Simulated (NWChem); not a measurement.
```csv
,SMILES,formula,geometry optimised at
A,[Si]=S,"SiS, singlet",PBE0-D3(BJ)/def2-TZVP
B,Br[Si]Br,"SiBr2, singlet",PBE-D3(BJ)/def2-SVP
C,O=C(O)C(F)(F)F,C2HF3O2,PBE0/def2-SVP
D,IB(I)I,BI3,PBE0/def2-SVP
```

Task: Rank by dipole moment, lowest first, as NWChem gives it at PBE/def2-SVP; def2 core potentials past Kr. Flexible species stand in one conformer each, which need not be the lowest.

Result: D (0.00 D), B (0.75 D), A (1.25 D), C (2.10 D)
